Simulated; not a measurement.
C₅H₈CuFN₂⁻, that is Cu(IMe)F with one electron more, relaxed as a doublet with UKS PBE-D4/def2-SVPD, starting from the PBE-D4/def2-SVP geometry of the neutral singlet. Force threshold 0.02 eV/Å.

The highest occupied level of the relaxed charge -1 doublet lies above zero (up to 2.35 eV). By energy differences it is unbound by 1.15 eV (each at its own geometry, against the charge 0 singlet, at PBE0-D4/def2-SVP) and held by the finite basis.

Start:

```
atom   x (Å)   y (Å)   z (Å)
 Cu1   0.790  -0.704   2.122
  C2   0.175  -0.155   0.466
  N3  -0.519  -0.888  -0.466
  C4  -0.893  -2.278  -0.267
  C5  -0.812  -0.134  -1.592
  C6  -0.290   1.115  -1.373
  N7   0.305   1.081  -0.120
  C8   0.984   2.197   0.516
  H9  -1.995  -2.394  -0.258
 H10  -0.465  -2.919  -1.064
 H11  -0.485  -2.592   0.714
 H12  -1.361  -0.537  -2.449
 H13  -0.294   2.011  -2.002
 H14   1.353   1.841   1.498
 H15   1.843   2.537  -0.097
 H16   0.288   3.045   0.673
 F17   1.374  -1.228   3.699
```

| step | energy (eV) | largest force component (eV/Å) | SCF passes |
| --- | --- | --- | --- |
| 1 | -55621.1950 | 1.905 | 78 |
| 2 | -55621.3188 | 0.984 | 41 |
| 3 | -55621.4012 | 0.188 | 35 |
| 4 | -55621.4160 | 0.171 | 31 |
| 5 | -55621.4260 | 0.429 | 33 |
| 6 | -55621.4497 | 0.235 | 31 |
| 7 | -55621.4714 | 0.571 | 35 |
| 8 | -55621.4845 | 0.245 | 35 |
| 9 | -55621.4926 | 0.176 | 30 |
| 10 | -55621.4955 | 0.069 | 30 |
| 11 | -55621.4967 | 0.019 | 26 |
| 12 | -55621.4972 | 0.018 | 25 |
| 13 | -55621.4973 | 0.010 | 25 |

Force components are those of the run's own axes.

End:

```tsv
atom	x (Å)	y (Å)	z (Å)
Cu1	0.6727	-0.6652	2.1836
C2	0.3540	-0.2217	0.4167
N3	-0.2899	-0.9927	-0.5876
C4	-0.9449	-2.2260	-0.2496
C5	-0.6484	-0.1883	-1.6646
C6	-0.1250	1.0587	-1.4458
N7	0.5580	1.0244	-0.2343
C8	0.9102	2.1921	0.5250
H9	-1.8730	-2.0426	0.3554
H10	-1.2067	-2.7848	-1.1694
H11	-0.2646	-2.8334	0.3775
H12	-1.1906	-0.5794	-2.5301
H13	-0.1302	1.9438	-2.0883
H14	1.7343	1.9340	1.2173
H15	1.2305	3.0074	-0.1529
H16	0.0499	2.5441	1.1554
F17	1.1637	-1.1704	3.8918
```

By distances, no bond broke or formed. The bond that changes most is Cu1–F17, from 1.76 to 1.85 Å (atoms count from 1).

The force fell under the threshold at step 11, but the optimiser went on. No frequencies were taken in this run, so the end may be a saddle point.

It took 2.2 min on 4 threads of Intel Xeon Platinum 8259CL on a shared host, peak host memory 0.56 GiB.
